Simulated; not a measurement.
F2+, configuration 1s1 2s2 2p3 3d1 (not the ground configuration). All-electron calculation, Dirac Kohn-Sham, PBE, spin-unpolarised, spherical densities, finite nucleus; open shells are shared between the two j in proportion to 2j + 1; Fermi nuclear charge, rms radius 2.8976 fm. Program: a radial shooting solver on a logarithmic mesh with Libxc functionals.

Normalised radial functions P(r) = r R(r) (large component), r in bohr:

```
   r/bohr * 2p1/2, o 3d5/2 (the largest magnitude, 1.1, reaches the edge; | marks zero, & curves that meet)
  0.01289 &
  0.01639 &
    0.021 o*
   0.0267 o*
  0.03394 o *
  0.04315 o  *
  0.05485 o   *
  0.06973 o     *
  0.08864 o        *
   0.1127 o            *
   0.1433 o                 *
   0.1821 o                        *
   0.2315 |o                              *
   0.2967 |o                                       *
   0.3771 | o                                              *
   0.4794 |   o                                                 *
   0.6095 |     o                                                *
   0.7748 |       o                                         *
    0.985 |           o                            *
    1.252 |                o           *
    1.592 |                *    o
    2.024 |       *                 o
    2.572 |  *                        o
    3.297 |*                         o
    4.191 *                    o
    5.327 *            o
    6.773 *     o
     8.61 * o
    10.95 &
```

2p1/2: eigenvalue -71.260 eV, 0 radial nodes, <r> = 0.760 bohr, 90 % of the charge inside 1.26 bohr. 3d5/2: eigenvalue -11.246 eV, 0 radial nodes, <r> = 3.20 bohr, 90 % of the charge inside 4.96 bohr.

The run behind this took 0.06 s (wall time) on one thread (processor not recorded).
